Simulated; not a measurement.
The numbers below are computed, except where a source is named.
Species: Ac66+. Configuration: [Ar] 3d5. Code: a radial shooting solver on a logarithmic mesh with Libxc functionals. Model: scalar-relativistic Kohn-Sham, LDA (Slater exchange, VWN5 correlation), spin-polarised, spherical densities, finite nucleus; open shells are filled with parallel spins first (spin-orbit coupling, left out, can overturn this in heavy ions); Fermi nuclear charge, rms radius 5.6697 fm.

Unscreened Slater integrals over Kohn-Sham orbitals (hartree). They are taken over the spin-up orbitals. Empty in this configuration: 4s.

integral,value
"F0(3d,3d)",6.7009
"F2(3d,3d)",3.4631
"F4(3d,3d)",2.2402
"F0(3d,3p)",6.2331
"F2(3d,3p)",2.9894
"G1(3d,3p)",3.1850
"G3(3d,3p)",2.1351
"F0(3d,3s)",6.2668
"G2(3d,3s)",2.5703
"F0(3d,2p)",8.4819
"F2(3d,2p)",2.5659
"G1(3d,2p)",2.4193
"G3(3d,2p)",1.3925
"F0(3d,4s)",3.8997
"G2(3d,4s)",0.38787
"F0(3p,3p)",5.9689
"F2(3p,3p)",2.9728
"F0(3p,3s)",5.9848
"G1(3p,3s)",3.8991
"F0(3p,2p)",7.9274
"F2(3p,2p)",2.0211
"G0(3p,2p)",0.81835
"G2(3p,2p)",0.90180
"F0(3p,4s)",3.8225
"G1(3p,4s)",0.40761
"F0(3s,3s)",6.0146
"F0(3s,2p)",7.8612
"G1(3s,2p)",0.82342
"F0(3s,4s)",3.8282
"G0(3s,4s)",0.31387
"F0(2p,2p)",16.486
"F2(2p,2p)",7.7490
"F0(2p,4s)",4.4179
"G1(2p,4s)",0.25073
"F0(4s,4s)",3.1281

Derived for the open shells (J is the average intra-shell exchange parameter used in DFT+U). 3d: Racah B = F2/49 - 5 F4/441 = 0.04528 hartree, C = 35 F4/441 = 0.1778 hartree, C/B = 3.93, F4/F2 = 0.647, J = (F2 + F4)/14 = 0.4074 hartree.

The run behind this took 0.11 s of wall time on one thread (processor not recorded).
